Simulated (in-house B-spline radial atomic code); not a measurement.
Whole-atom quantities along the 10-electron series, configuration [He] 2s2 2p6. Breit and QED terms are first order and not part of the total energy; the density at the nucleus is averaged over the nuclear charge. Computed with a B-spline radial code for spherical atoms: Dirac-Hartree-Fock, average of the configuration, finite nuclei.

For ions that NIST doesn't list, the configuration is carried over from the isoelectronic series.

```json
{"ion": "Lr93+", "Z": "103", "E/Z² (Eh)": "-2.246", "Σ<r²> (bohr²)": "0.020422", "n(0)/Z³ (bohr⁻³)": "11.613", "Lamb diamagnetic shielding (ppm)": "10153.6", "repulsion over attraction": "0.018199", "Breit energy (eV)": "1070.89", "vacuum polarisation (eV)": "-414.55", "Dirac less non-relativistic energy (Eh)": "-3497.91"}
{"ion": "Rf94+", "Z": "104", "E/Z² (Eh)": "-2.2564", "Σ<r²> (bohr²)": "0.019872", "n(0)/Z³ (bohr⁻³)": "12.27", "Lamb diamagnetic shielding (ppm)": "10360.1", "repulsion over attraction": "0.017944", "Breit energy (eV)": "1109.54", "vacuum polarisation (eV)": "-441.79", "Dirac less non-relativistic energy (Eh)": "-3670.02"}
{"ion": "Db95+", "Z": "105", "E/Z² (Eh)": "-2.2671", "Σ<r²> (bohr²)": "0.019337", "n(0)/Z³ (bohr⁻³)": "12.973", "Lamb diamagnetic shielding (ppm)": "10573.1", "repulsion over attraction": "0.01769", "Breit energy (eV)": "1149.48", "vacuum polarisation (eV)": "-470.93", "Dirac less non-relativistic energy (Eh)": "-3849.9"}
{"ion": "Sg96+", "Z": "106", "E/Z² (Eh)": "-2.278", "Σ<r²> (bohr²)": "0.018818", "n(0)/Z³ (bohr⁻³)": "13.725", "Lamb diamagnetic shielding (ppm)": "10792.9", "repulsion over attraction": "0.017439", "Breit energy (eV)": "1190.76", "vacuum polarisation (eV)": "-502.13", "Dirac less non-relativistic energy (Eh)": "-4037.93"}
{"ion": "Bh97+", "Z": "107", "E/Z² (Eh)": "-2.2892", "Σ<r²> (bohr²)": "0.018314", "n(0)/Z³ (bohr⁻³)": "14.531", "Lamb diamagnetic shielding (ppm)": "11019.9", "repulsion over attraction": "0.017191", "Breit energy (eV)": "1233.43", "vacuum polarisation (eV)": "-535.55", "Dirac less non-relativistic energy (Eh)": "-4234.48"}
{"ion": "Hs98+", "Z": "108", "E/Z² (Eh)": "-2.3008", "Σ<r²> (bohr²)": "0.017825", "n(0)/Z³ (bohr⁻³)": "15.423", "Lamb diamagnetic shielding (ppm)": "11254.9", "repulsion over attraction": "0.016944", "Breit energy (eV)": "1277.59", "vacuum polarisation (eV)": "-571.52", "Dirac less non-relativistic energy (Eh)": "-4440.23"}
{"ion": "Mt99+", "Z": "109", "E/Z² (Eh)": "-2.3126", "Σ<r²> (bohr²)": "0.017349", "n(0)/Z³ (bohr⁻³)": "16.243", "Lamb diamagnetic shielding (ppm)": "11495.9", "repulsion over attraction": "0.016701", "Breit energy (eV)": "1323.12", "vacuum polarisation (eV)": "-609.33", "Dirac less non-relativistic energy (Eh)": "-4654.13"}
{"ion": "Ds100+", "Z": "110", "E/Z² (Eh)": "-2.3247", "Σ<r²> (bohr²)": "0.016887", "n(0)/Z³ (bohr⁻³)": "17.164", "Lamb diamagnetic shielding (ppm)": "11746", "repulsion over attraction": "0.01646", "Breit energy (eV)": "1370.29", "vacuum polarisation (eV)": "-650.11", "Dirac less non-relativistic energy (Eh)": "-4878.14"}
{"ion": "Rg101+", "Z": "111", "E/Z² (Eh)": "-2.3372", "Σ<r²> (bohr²)": "0.016438", "n(0)/Z³ (bohr⁻³)": "18.236", "Lamb diamagnetic shielding (ppm)": "12006.4", "repulsion over attraction": "0.016219", "Breit energy (eV)": "1419.22", "vacuum polarisation (eV)": "-694.37", "Dirac less non-relativistic energy (Eh)": "-5113.21"}
{"ion": "Cn102+", "Z": "112", "E/Z² (Eh)": "-2.3501", "Σ<r²> (bohr²)": "0.016001", "n(0)/Z³ (bohr⁻³)": "19.331", "Lamb diamagnetic shielding (ppm)": "12275.5", "repulsion over attraction": "0.01598", "Breit energy (eV)": "1469.83", "vacuum polarisation (eV)": "-741.56", "Dirac less non-relativistic energy (Eh)": "-5358.58"}
{"ion": "Fl104+", "Z": "114", "E/Z² (Eh)": "-2.377", "Σ<r²> (bohr²)": "0.015162", "n(0)/Z³ (bohr⁻³)": "21.787", "Lamb diamagnetic shielding (ppm)": "12845.1", "repulsion over attraction": "0.015508", "Breit energy (eV)": "1576.68", "vacuum polarisation (eV)": "-846.91", "Dirac less non-relativistic energy (Eh)": "-5884.07"}
{"ion": "Mc105+", "Z": "115", "E/Z² (Eh)": "-2.3911", "Σ<r²> (bohr²)": "0.014759", "n(0)/Z³ (bohr⁻³)": "23.213", "Lamb diamagnetic shielding (ppm)": "13147.9", "repulsion over attraction": "0.015273", "Breit energy (eV)": "1633.19", "vacuum polarisation (eV)": "-906.04", "Dirac less non-relativistic energy (Eh)": "-6165.91"}
{"ion": "Lv106+", "Z": "116", "E/Z² (Eh)": "-2.4056", "Σ<r²> (bohr²)": "0.014367", "n(0)/Z³ (bohr⁻³)": "24.672", "Lamb diamagnetic shielding (ppm)": "13461.8", "repulsion over attraction": "0.01504", "Breit energy (eV)": "1691.75", "vacuum polarisation (eV)": "-969.19", "Dirac less non-relativistic energy (Eh)": "-6460.24"}
{"ion": "Ts107+", "Z": "117", "E/Z² (Eh)": "-2.4207", "Σ<r²> (bohr²)": "0.013985", "n(0)/Z³ (bohr⁻³)": "26.296", "Lamb diamagnetic shielding (ppm)": "13789.7", "repulsion over attraction": "0.014808", "Breit energy (eV)": "1752.64", "vacuum polarisation (eV)": "-1037.62", "Dirac less non-relativistic energy (Eh)": "-6769.02"}
{"ion": "Og108+", "Z": "118", "E/Z² (Eh)": "-2.4362", "Σ<r²> (bohr²)": "0.013614", "n(0)/Z³ (bohr⁻³)": "28.047", "Lamb diamagnetic shielding (ppm)": "14131.8", "repulsion over attraction": "0.014577", "Breit energy (eV)": "1815.94", "vacuum polarisation (eV)": "-1111.43", "Dirac less non-relativistic energy (Eh)": "-7092.51"}
```

Task: With what power of Z does the column «Σ<r²> (bohr²)» change over this range?

Result: A fit of the logarithm of its size against log Z from Z = 103 to 118 has slope -2.98. Unscreened non-relativistic hydrogenic orbitals would give -2.

Run times: 30 timed runs behind this took 0.02 to 0.59 s of wall time each (median 0.17 s), on one thread (processor not recorded).
